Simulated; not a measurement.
Correlation energies from several functionals, in hartree. Species: Pb2+ [Hg]; Mn+ [Ar] 3d5 4s1; Zn [Ar] 3d10 4s2; Lr2+ [Rn] 5f14 7s1. All-electron calculation, non-relativistic Kohn-Sham, r2SCAN, spin-polarised, spherical densities, point nucleus; meta-GGA in the generalised Kohn-Sham scheme. Program: a radial shooting solver on a logarithmic mesh with Libxc functionals. Every spin shell is full or empty, so the densities are truly spherical. Functionals are evaluated on that one density, not self-consistently.

functional	Pb2+	Mn+	Zn	Lr2+
PW92	-8.4613	-1.9983	-2.6541	-11.007
PZ	-8.4688	-1.9866	-2.6500	-11.020
Wigner	-4.3464	-1.1270	-1.5849	-5.4789
Chachiyo	-8.3705	-1.9596	-2.6131	-10.898
PBE	-4.9820	-1.0155	-1.4030	-6.6332
LYP	-4.3965	-1.0400	-1.4307	-5.6495
P86	-5.5955	-1.1503	-1.5972	-7.4188
PW91	-5.3451	-1.1094	-1.5231	-7.0944
AM05	-7.9783	-1.8337	-2.4430	-10.431
OP (B88)	-4.3138	-1.0000	-1.3760	-5.5724
TPSS	-4.9804	-1.0168	-1.4074	-6.6281
SCAN	-5.0080	-1.0187	-1.4251	-6.6959
r2SCAN	-5.0235	-1.0264	-1.4334	-6.6983
B95	-6.1949	-1.1985	-1.6768	-8.3093
Tao-Mo	-4.8731	-0.95661	-1.3381	-6.5158

Cost: 4 timed runs behind this took 0.12 to 0.24 s of wall time each, on one thread (processor not recorded).
